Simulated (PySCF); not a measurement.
C6H6F5 (charge +1).
Geometry (PBE0-D3(BJ)/def2-SVP, Å), atoms numbered from 1 in this order:
```xyz
17
C6H6F5 angstrom
C      2.7279    0.4960   -0.1446
C      1.3379    0.1168   -0.0835
C      0.7881   -0.7146    0.9117
C     -0.5389   -1.0402    0.9725
C     -1.6360   -0.6279    0.0197
F     -2.5939   -1.5482    0.0487
F     -1.1843   -0.5031   -1.2390
C     -2.2407    0.7441    0.4513
F     -2.5536    0.6908    1.7353
F     -3.2970    1.0131   -0.2662
F     -1.3140    1.6838    0.2698
H      3.3678    0.0701    0.6365
H      3.1122    0.2556   -1.1590
H      2.7839    1.6066   -0.1460
H      0.6712    0.5167   -0.8563
H      1.4494   -1.1021    1.6932
H     -0.8988   -1.6431    1.8155
```

Computed, not measured: TDDFT wB97X-D/def2-SVPD, vertical, gas phase, core orbitals frozen in the response (PySCF 2.14.0, density-fitted response routines).

Each state is given a Gaussian of 0.25 eV full width at half maximum, with ε(max) = 2.175×10⁸ f / Δν̃ (Δν̃ the width in cm⁻¹). The width is an assumption, not a result. The curve ends short of the highest state used, and states not computed would add to its high-energy end.

```
E (eV)  ε (L mol⁻¹ cm⁻¹)
  3.95                 5
  4.02                44
  4.09               241
  4.15               733
  4.22              1788
  4.29              2826
  4.36              2892
  4.42              2087
  4.49               953
  4.56               288
  4.62               127
  4.69               505
  4.76              2768
  4.82              8556
  4.89             21345
  4.96             34639
  5.02             37720
  5.09             30142
  5.16             20895
  5.23             16431
  5.29             13522
  5.36              8422
  5.43              3552
  5.49              1215
  5.56               270
  5.63               177
  5.69               324
  5.76               525
  5.83               556
  5.89               414
  5.96               199
  6.03                87
  6.10               137
  6.16               331
  6.23               680
  6.30               913
  6.36               842
  6.43               540
  6.50               295
  6.56               260
  6.63               412
  6.70               617
  6.76               664
  6.83               516
```

(1) Where are the band maxima, and which computed states make them?

(2) On this curve, what absorbance would a 10⁻⁴ mol/L sample give at 193 nm over a 1 cm path?

(3) Coming from long wavelengths, where does ε first pass 100 L mol⁻¹ cm⁻¹?

## Answers

(1) 286 nm (4.33 eV), ε about 3000, made up of S1 (100%); 248 nm (5.01 eV), ε about 38000, made up of S2 (98%); 214 nm (5.80 eV), ε about 570, made up of S4 (100%); 196 nm (6.31 eV), ε about 920, made up of S5 (99%); 184 nm (6.75 eV), ε about 670, made up of S7 (97%) (ε in L mol⁻¹ cm⁻¹; maxima over ε = 5, shares over 10%). The states used: S1 4.33 eV (f 0.028); S2 5.00 eV (f 0.345); S3 5.26 eV (f 0.122); S4 5.80 eV (f 0.0053); S5 6.31 eV (f 0.0084); S6 6.52 eV (f 0.0006); S7 6.74 eV (f 0.0060); S8 6.95 eV (f 0.0009); S9 7.32 eV (f 0.016); S10 7.43 eV (f 0.035).

(2) 193 nm is 6.424 eV, where ε is about 570 L mol⁻¹ cm⁻¹, so A = ε c l ≈ 0.057 (Beer–Lambert, with the gas-phase spectrum and the assumed width).

(3) At about 306 nm (4.05 eV), 0.28 eV below S1.

One conformer stands for the species.

Time and hardware: the TDDFT wB97X-D/def2-SVPD run behind this (17 atoms in its input) took 60 s of wall time on 2 threads of Intel Xeon Platinum 8488C, with a peak memory of 1.8 GiB. The host was shared with other jobs.
